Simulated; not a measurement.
Reactions of CH₇ClOSi₂ (`CO[SiH]([SiH3])Cl`).

Calculated with an electronic-structure code (gas phase, PBE0-D4/def2-TZVP geometries, no zero-point term in ΔE). CBS: MP2 limit from def2 TZ/QZ plus the TZ coupled-cluster correction, frozen cores. This one scheme is used for every species. DFT in def2-TZVPP. For Ge outer-core shells are correlated without core-valence functions, which leaves a few kJ/mol of doubt a bond. Scalar relativity is left out up to krypton. One conformer a species, not always the lowest.

| reaction | HF/CBS(def2) (eV) | r2SCAN-D4 (eV) | MP2/CBS(def2) (eV) | PBE-D4 (eV) |
| --- | --- | --- | --- | --- |
| `CO[SiH]([SiH3])Cl` + CH₄ → `CO[SiH](C)[SiH3]` + HCl | 1.30 | 1.23 | 1.26 | 1.18 |
| `CO[SiH]([SiH3])Cl` → `CO[Si]Cl` + SiH₄ | 1.20 | 1.43 | 1.40 | 1.28 |
| `CO[SiH]([SiH3])Cl` + `CC[SiH](F)[SiH3]` → `F[SiH]([SiH3])C[SiH3]` + `CO[SiH](C)Cl` | -0.71 | -0.73 | -0.83 | -0.60 |
| `CO[SiH]([SiH3])Cl` + H₂O → `CO[SiH](O)Cl` + SiH₄ | -1.51 | -1.24 | -1.27 | -1.02 |
| `CO[SiH]([SiH3])Cl` + `[OH][GeH2][SH]` → `[SiH3][O][GeH2][SH]` + `CO[SiH2]Cl` | -1.37 | -1.00 | -1.16 | -0.78 |
| `CO[SiH]([SiH3])Cl` → `C[SiH](Cl)[SiH2]O` | -0.68 | -0.85 | -0.93 | -0.83 |
| `CO[SiH]([SiH3])Cl` + `C=N` → `C=N[SiH]([SiH3])Cl` + CH₃OH | 0.62 | 0.51 | 0.52 | 0.45 |
| `CO[SiH]([SiH3])Cl` + H₂ → `[SiH3][SiH2]Cl` + CH₃OH | 0.74 | 0.91 | 0.96 | 0.82 |
| `CO[SiH]([SiH3])Cl` + H₂ → `CO[SiH2][SiH3]` + HCl | 0.81 | 1.02 | 1.09 | 0.98 |

Q: Give the CCSD(T)/CBS values in the same order. (Best estimate.)

A: Computed: 1.20, 1.32, -0.74, -1.22, -1.08, -0.85, 0.55, 0.88, 0.98 eV.

Largest T1 diagnostic: 0.014, for `CO[Si]Cl`.

Wall-clock times of runs on species here (2 to 15 atoms): PBE-D4/def2-TZVPP single point (21 runs), 0.1 to 4.6 s each on 2 to 4 threads, plus one NVIDIA H100 GPU for 2 of the runs; PBE0-D4/def2-TZVP vibrational analysis (15 runs), 0.15 s to 4.4 min each on 2 to 4 threads. They ran on various AMD EPYC, Arm Neoverse and Intel Xeon processors (where recorded). Some hosts and some GPUs were shared, and the program was a development build.
